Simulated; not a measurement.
Values are calculated unless marked as measured or tabulated.
These are the eigenvalues of the occupied orbitals of an atom or ion with whole-number occupations (eV). Level of theory: non-relativistic Kohn-Sham, PBE, spin-polarised, spherical densities, point nucleus (a radial shooting solver on a logarithmic mesh with Libxc functionals).

| orbital | eigenvalue |
|---|---|
| 1s up | -102743.3 |
| 1s down | -102743.3 |
| 2s up | -17860.84 |
| 2s down | -17860.79 |
| 2p up | -17286.56 |
| 2p down | -17286.53 |
| 3s up | -4519.733 |
| 3s down | -4519.155 |
| 3p up | -4238.285 |
| 3p down | -4237.755 |
| 3d up | -3712.516 |
| 3d down | -3712.125 |
| 4s up | -1149.721 |
| 4s down | -1149.498 |
| 4p up | -1019.406 |
| 4p down | -1019.165 |
| 4d up | -776.3827 |
| 4d down | -776.0891 |
| 4f up | -439.5067 |
| 4f down | -439.0442 |
| 5s up | -256.4333 |
| 5s down | -254.3242 |
| 5p up | -205.7934 |
| 5p down | -203.5545 |
| 5d up | -117.2371 |
| 5d down | -114.7382 |
| 6s up | -43.3387 |
| 6s down | -41.1705 |
| 6p up | -29.1453 |
| 6p down | -27.2154 |
| 5f up | -17.7540 |
| 6d up | -9.5982 |
| 7s up | -8.3501 |

Which element is it, and in what charge state? The configuration may be excited. Open shells, if any, are filled with parallel spins first.

Answer. Z = 93, neptunium, charge +1: Np+ in [Rn] 5f4 6d1 7s1. The list shows which subshells hold electrons but not how many an open one holds; the 1s level, -3775.7 hartree, gives Z - s = 86.9 by -(Z - s)^2/2, which with screening narrows Z to a few neighbours, and the depths of the outer levels then fix element, charge and occupations together.

The calculation behind this took 0.37 s of wall time on one thread (processor not recorded).
